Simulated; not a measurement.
H6Ge2, charge +1, doublet, geometry from GFN2-xTB (a state made from the parent by changing its charge; the spin is typed, not shown lowest); the program with PBE0/3-21G.

Starting point, a job that works:

Input for the program:
Input:
```yaml
crystal:
  periodic: [false, false, false]
  atoms:
    - {symbol: Ge, position_ang: [-1.29469349, 0.13696748, -0.01998394]}
    - {symbol: Ge, position_ang: [1.29469349, -0.13696748, 0.01998394]}
    - {symbol: H, position_ang: [-1.73689031, -0.85395003, -1.06936281]}
    - {symbol: H, position_ang: [-1.48917906, 1.58565981, -0.39696865]}
    - {symbol: H, position_ang: [-1.70671536, -0.20986339, 1.39019260]}
    - {symbol: H, position_ang: [1.48981544, -1.57304716, 0.44218548]}
    - {symbol: H, position_ang: [1.74085897, 0.88657228, 1.03583544]}
    - {symbol: H, position_ang: [1.70211032, 0.16462850, -1.40188207]}
basis:
  gaussian:
    orbitals: 3-21G.json
hamiltonian:
  xc: pbe0
total_charge: 1
magnetization: {spin_polarized: true, initial_magnetization: 1}
```
The basis file holds 3-21G in the JSON format of the Basis Set Exchange.

It converges to -4136.60942 Eh.

Edit:
```diff
   atoms:
-    - {symbol: Ge, position_ang: [-1.29469349, 0.13696748, -0.01998394]}
+    - {symbol: Ge, position: [-1.29469349, 0.13696748, -0.01998394]}
```

Q: What happens when this is run?

A: position was typed without its unit. The program stops before any SCF cycle: `Error: invalid value for 'crystal.atoms': an atom of a molecule in open space has symbol and position_ang alone`.

Edit:
Input:
```diff
 hamiltonian:
-  xc: pbe0
+  xc: pbee0
 total_charge: 1
```

Q: What happens when this is run?

A: The functional is misspelt as pbee0. The program stops before any SCF cycle: `Error: YAML parse error: error: line 16 column 7: hamiltonian.xc: unknown variant 'pbee0', expected one of 'lda', 'lda-pw', 'pw92', 'pbe', 'pbesol', 'rpbe', 'revpbe', 'blyp', 'pbe0', 'revpbe0', 'b3lyp', 'b3lyp5', 'hse06', 'wpbeh', 'hiss', 'lc_wpbe', 'cam_b3lyp`.

Edit:
Input:
```diff
-    - {symbol: H, position_ang: [1.70211032, 0.16462850, -1.40188207]}
+    - {symbol: H, position_ang: [1.41691854, -0.04648869, -0.40657586]}
 basis:
```

Q: Predict the outcome of the edited job.

A: Two atoms were placed far too close. The run ends without an error, but with the wrong result: -4132.88643 Eh against -4136.60942 Eh for the correct input (3.72 Eh).
